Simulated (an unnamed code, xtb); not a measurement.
C6H8ClN: which of two isomers lies lower

Structure X is `Cc1cc(Cl)cn1C`, a singlet and structure Y is `C[C@]1(C#N)C[C@H](Cl)C1`, a singlet. Both are isolated molecules in the gas phase, relaxed with B3LYP-D3(BJ)/def2-SVP.

Quicker runs give these differences E(Y) − E(X): GFN2-xTB +143.3 kJ/mol; HF/STO-3G −19.9 kJ/mol (at GFN2-xTB geometries); r2SCAN-D4/def2-SVP +95.5 kJ/mol (at GFN2-xTB geometries).

Question: Which of the two would you expect CCSD(T)/def2-SVP + ΔMP2/def2-TZVPP electronic energies to favour?

Answer: Structure X; the calculation gives E(Y) − E(X) = +39.4 kJ/mol.

Level by level:

```tsv
level	geometry	E(Y) − E(X) (kJ/mol)	departure from the last row (kJ/mol)	job, with rough time for the two
GFN2-xTB	GFN2-xTB	+143.3	+103.9	optimisation
HF/STO-3G	GFN2-xTB	−19.9	−59.3	single point, 0.84 s
r2SCAN-D4/def2-SVP	GFN2-xTB	+95.5	+56.1	single point, 5.3 s
B3LYP-D3(BJ)/def2-SVP	B3LYP-D3(BJ)/def2-SVP	+81.1	+41.7	optimisation, 76 s
HF/def2-SVP	B3LYP-D3(BJ)/def2-SVP	+37.8	−1.6	part of the CCSD(T) run
MP2/def2-SVP	B3LYP-D3(BJ)/def2-SVP	+48.5	+9.1	part of the CCSD(T) run
CCSD(T)/def2-SVP	B3LYP-D3(BJ)/def2-SVP	+39.7	+0.3	single point
CCSD(T)/def2-SVP + ΔMP2/def2-TZVPP	B3LYP-D3(BJ)/def2-SVP	+39.4		single point, 2.9 min
```

As drawn, Y has 5 C–C, 1 C≡N in place of 3 C∷C, 2 C∷N, 1 C–N (∷ is an aromatic bond). Structure X has a 5-membered ring (with an aromatic ring), Y a 4-membered ring.

HF/STO-3G puts the two in the other order. The largest departure from CCSD(T)/def2-SVP + ΔMP2/def2-TZVPP is that of GFN2-xTB, 103.9 kJ/mol. The last row adds to CCSD(T) the change of the MP2 difference between the two basis sets, here −0.3 kJ/mol.

With thermal terms from frequencies at re-optimised GFN2-xTB minima (ideal gas, soft modes damped towards free rotors, one conformer each, 298.15 K, 1 atm): on the last row, ΔE + ΔZPE = +39.5, ΔH = +39.2, ΔG = +39.7 kJ/mol.

The correlated steps freeze 12 core orbitals. Mirror images aren't counted in ΔG. Codes used: unnamed code, xtb 6.7.1; the last row on 2 threads of Intel(R) Xeon(R) Platinum 8488C (Sapphire Rapids) on a shared host.
